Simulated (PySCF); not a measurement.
Input and output

Eu(CH3)3 (singlet in the valence; each metal's 4f electrons, 6 of them, lie in its core potential, out of spins and levels). PySCF 2.14.0, RKS TPSSh, Eu lcecp-1-SVP with ECP52, C def2-SVP, H def2-SVP; non-relativistic Hamiltonian with scalar-relativistic core potentials where named; density fitting; no spin-orbit coupling. Purpose: level TPSSh.

```python
mol = gto.M(atom='''
Eu     0.00000    -0.00000    -0.88555
C      2.23406     0.00225     0.04148
H      3.03448     0.29696    -0.67527
H      2.30710     0.71288     0.89454
H      2.51905    -0.99689     0.43820
C     -1.11898     1.93363     0.04148
H     -1.77442     2.47946    -0.67527
H     -1.77092     1.64157     0.89454
H     -0.39619     2.68001     0.43820
C     -1.11508    -1.93588     0.04148
H     -1.26007    -2.77642    -0.67527
H     -0.53618    -2.35445     0.89454
H     -2.12286    -1.68312     0.43820''',
    basis={'Eu': 'lcecp-1-SVP', 'C': 'def2-SVP', 'H': 'def2-SVP'},
    ecp={'Eu': 'lcecp-1-SVP'},
    charge=0, spin=0)
mf = dft.RKS(mol, xc='TPSSH')
mf.grids.atom_grid = (75, 302)  # f atoms: unpruned, at least (60, 302)
mf = mf.density_fit()  # fitting sets: Eu AutoAux, C def2-universal-JKFIT, H def2-universal-JKFIT
mf.conv_tol = 1e-08; mf.max_cycle = 55
mf.kernel(dm0)  # dm0: converged density of the relaxed state
mf.nuc_grad_method().kernel()
```

Run from Python with OMP_NUM_THREADS=2; the lines above give its settings. Where DIIS fails, smearing, a level shift and second-order steps follow.
It took 10 s on 2 threads of Intel(R) Xeon(R) 6975P-C (Granite Rapids), with other jobs on the host, from an already converged density.

(1) Where do the frontier levels lie, over both spins?

(2) What are the Mulliken charges and spins?

(3) What forces act on the atoms (eV/Å)?

The geometry was relaxed with TPSS (Eu lcecp-1-SVP with ECP52, C def2-SVP, H def2-SVP).

An lcecp potential fixes the number of 4f electrons, so in runs with it no electron can move into or out of that shell.

Results:

(1) HOMO -5.50 eV, LUMO -1.89 eV. The 4f levels lie in the core potential and are missing.

(2) 
```json
{"atom": "Eu1", "charge (e)": "1.106", "spin (e)": "0.000"}
{"atom": "C2", "charge (e)": "-0.516", "spin (e)": "0.000"}
{"atom": "H3", "charge (e)": "0.038", "spin (e)": "0.000"}
{"atom": "H4", "charge (e)": "0.057", "spin (e)": "0.000"}
{"atom": "H5", "charge (e)": "0.053", "spin (e)": "0.000"}
{"atom": "C6", "charge (e)": "-0.516", "spin (e)": "0.000"}
{"atom": "H7", "charge (e)": "0.038", "spin (e)": "0.000"}
{"atom": "H8", "charge (e)": "0.057", "spin (e)": "0.000"}
{"atom": "H9", "charge (e)": "0.053", "spin (e)": "0.000"}
{"atom": "C10", "charge (e)": "-0.516", "spin (e)": "0.000"}
{"atom": "H11", "charge (e)": "0.038", "spin (e)": "0.000"}
{"atom": "H12", "charge (e)": "0.057", "spin (e)": "0.000"}
{"atom": "H13", "charge (e)": "0.053", "spin (e)": "0.000"}
```
The spin of the 4f electrons in the core isn't counted.

(3) 
```
Eu   0.00  0.00  0.14
C    0.06  0.00  0.00
H   -0.07 -0.03  0.07
H   -0.01 -0.06 -0.09
H   -0.02  0.09 -0.03
C   -0.03  0.05  0.00
H    0.06 -0.04  0.07
H    0.06  0.03 -0.09
H   -0.07 -0.06 -0.03
C   -0.03 -0.05  0.00
H    0.01  0.07  0.07
H   -0.05  0.04 -0.09
H    0.09 -0.03 -0.03
```
Forces carry noise of the integration grid, about 0.01 to 0.03 eV/Å.
